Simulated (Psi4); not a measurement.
CH₂Cl, charge +1, singlet, at a GFN2-xTB geometry (a state made from the parent by changing its charge), atoms displaced at random by about 0.03 Å a coordinate; TPSS/6-31G, gradient run with Psi4.

Psi4 was given this input:
```
memory 2 GB

molecule mol {
1 1
C    -1.014931    0.037504   -0.041051
Cl    0.508916   -0.013940    0.044302
H    -1.582414    0.943022   -0.082453
H    -1.624433   -0.880382   -0.082845
symmetry c1
no_reorient
no_com
}

set {
  basis 6-31g
  reference rks
}

gradient('tpss')
print_variables()
```

It wrote (shortened):

```
gradient() will perform analytic gradient computation.

   => Loading Basis Set <=

    Name: 6-31G
    Role: ORBITAL
    Keyword: BASIS

         ---------------------------------------------------------
                                   SCF
               by Justin Turney, Rob Parrish, Andy Simmonett
                          and Daniel G. A. Smith
                              RKS Reference
         ---------------------------------------------------------

  ==> Geometry <==

    Molecular point group: c1
    Full point group: C1

    Geometry (in Angstrom), charge = 1, multiplicity = 1:

       Center              X                  Y                   Z               Mass
    ------------   -----------------  -----------------  -----------------  -----------------
         C           -1.014931000000     0.037504000000    -0.041051000000    12.000000000000
         CL           0.508916000000    -0.013940000000     0.044302000000    34.968852682000
         H           -1.582414000000     0.943022000000    -0.082453000000     1.007825032230
         H           -1.624433000000    -0.880382000000    -0.082845000000     1.007825032230

  Running in c1 symmetry.

  Rotational constants: A =      9.98049  B =      0.63073  C =      0.59373 [cm^-1]
  Rotational constants: A = 299207.59294  B =  18908.85774  C =  17799.47732 [MHz]
  Nuclear repulsion =   49.290595348764931

  Charge       = 1
  Multiplicity = 1
  Electrons    = 24
  Nalpha       = 12
  Nbeta        = 12

  ==> Algorithm <==

  SCF Algorithm Type is DF.
  DIIS enabled.
  MOM disabled.
  Fractional occupation disabled.
  Guess Type is SAD.
  Energy threshold   = 1.00e-08
  Density threshold  = 1.00e-08
  Integral threshold = 1.00e-12

  ==> Primary Basis <==

  Basis Set: 6-31G
    Blend: 6-31G
    Number of shells: 16
    Number of basis functions: 26
    Number of Cartesian functions: 26
    Spherical Harmonics?: false
    Max angular momentum: 1

  ==> DFT Potential <==

   => LibXC <=

    Version 7.1.2
    S. Lehtola, C. Steigemann, M. J. T. Oliveira, and M. A. L. Marques,  SoftwareX 7, 1–5 (2018) (10.1016/j.softx.2017.11.002)

   => Composite Functional: TPSS <=

    TPSS Meta-GGA XC Functional

    J. Tao, et al., Phys. Rev. Lett., 91, 146401, 2003

    Deriv               =              1
    GGA                 =           TRUE
    Meta                =           TRUE

    Exchange Hybrid     =          FALSE
    MP2 Hybrid          =          FALSE

   => Exchange Functionals <=

    1.0000   XC_MGGA_X_TPSS

   => Correlation Functionals <=

    1.0000   XC_MGGA_C_TPSS

   => LibXC Density Thresholds  <==

    XC_MGGA_C_TPSS:  1.00E-15
    XC_MGGA_X_TPSS:  1.00E-15

   => Molecular Quadrature <=

    Radial Scheme          =       TREUTLER
    Pruning Scheme         =           NONE
    Nuclear Scheme         =       TREUTLER

    Blocking Scheme        =         OCTREE
    BS radius alpha        =              1
    Pruning alpha          =              1
    Radial Points          =             75
    Spherical Points       =            302
    Total Points           =          85514
    Total Blocks           =            700
    Max Points             =            253
    Max Functions          =             26
    Weights Tolerance      =       1.00E-15

   => Loading Basis Set <=

    Name: (6-31G AUX)
    Role: JKFIT
    Keyword: DF_BASIS_SCF

  ==> Integral Setup <==

  SCF_SUBTYPE=INCORE selected. In-core MEM_DF algorithm will be used.
  Using in-core AOs.

  ==> MemDFJK: Density-Fitted J/K Matrices <==

    J tasked:                   Yes
    K tasked:                    No
    wK tasked:                   No
    Algorithm:                 Core
    Schwarz Cutoff:           1E-12
    Mask sparsity (%):       0.0000
    Fitting Condition:        1E-10

   => Auxiliary Basis Set <=

  Basis Set: (6-31G AUX)
    Blend: CC-PVDZ-JKFIT
    Number of shells: 78
    Number of basis functions: 261
    Number of Cartesian functions: 261
[...]
  @DF-RKS Final Energy:  -499.07743081498126
    Total Energy =                       -499.0774308149812555
[...]
 Magnitude           :                                                    1.1531826

 ------------------------------------------------------------------------------------

         ------------------------------------------------------------
                                   SCF GRAD
                          Rob Parrish, Justin Turney,
                       Andy Simmonett, and Alex Sokolov
         ------------------------------------------------------------

  ==> Geometry <==

    Molecular point group: c1
    Full point group: C1

    Geometry (in Angstrom), charge = 1, multiplicity = 1:

       Center              X                  Y                   Z               Mass
    ------------   -----------------  -----------------  -----------------  -----------------
         C           -1.014931000000     0.037504000000    -0.041051000000    12.000000000000
         CL           0.508916000000    -0.013940000000     0.044302000000    34.968852682000
         H           -1.582414000000     0.943022000000    -0.082453000000     1.007825032230
         H           -1.624433000000    -0.880382000000    -0.082845000000     1.007825032230

  Nuclear repulsion =   49.290595348764931

  ==> Basis Set <==

  Basis Set: 6-31G
    Blend: 6-31G
    Number of shells: 16
    Number of basis functions: 26
    Number of Cartesian functions: 26
    Spherical Harmonics?: false
    Max angular momentum: 1

  ==> DFJKGrad: Density-Fitted SCF Gradients <==

    Gradient:                    1
    J tasked:                  Yes
    K tasked:                   No
    wK tasked:                  No
    Integrals threads:           1
    Schwarz Cutoff:          1E-12
    Fitting Condition:       1E-10

   => Auxiliary Basis Set <=

  Basis Set: (6-31G AUX)
    Blend: CC-PVDZ-JKFIT
    Number of shells: 78
    Number of basis functions: 261
    Number of Cartesian functions: 261
    Spherical Harmonics?: false
    Max angular momentum: 3

  ==> DFT Potential <==

   => LibXC <=

    Version 7.1.2
    S. Lehtola, C. Steigemann, M. J. T. Oliveira, and M. A. L. Marques,  SoftwareX 7, 1–5 (2018) (10.1016/j.softx.2017.11.002)

   => Composite Functional: TPSS <=

    TPSS Meta-GGA XC Functional

    J. Tao, et al., Phys. Rev. Lett., 91, 146401, 2003

    Deriv               =              1
    GGA                 =           TRUE
    Meta                =           TRUE

    Exchange Hybrid     =          FALSE
    MP2 Hybrid          =          FALSE

   => Exchange Functionals <=

    1.0000   XC_MGGA_X_TPSS

   => Correlation Functionals <=

    1.0000   XC_MGGA_C_TPSS

   => LibXC Density Thresholds  <==

    XC_MGGA_C_TPSS:  1.00E-15
    XC_MGGA_X_TPSS:  1.00E-15

   => Molecular Quadrature <=

    Radial Scheme          =       TREUTLER
    Pruning Scheme         =           NONE
    Nuclear Scheme         =       TREUTLER

    Blocking Scheme        =         OCTREE
    BS radius alpha        =              1
    Pruning alpha          =              1
    Radial Points          =             75
    Spherical Points       =            302
    Total Points           =          85514
    Total Blocks           =            700
    Max Points             =            253
    Max Functions          =             26
    Weights Tolerance      =       1.00E-15

  -Total Gradient:
     Atom            X                  Y                   Z
    ------   -----------------  -----------------  -----------------
       1        0.132668250669     0.018629124677     0.009231576442
       2       -0.127337551186     0.002071862416    -0.007617924707
       3        0.001938008691    -0.018666063410    -0.000460532536
       4       -0.007283013805    -0.002037286745    -0.001154519134

  Variable Map:
  ----------------------------------------------------------------------------
[...]
  Array Variable Map:
  ----------------------------------------------------------------------------
[...]
[...]
```
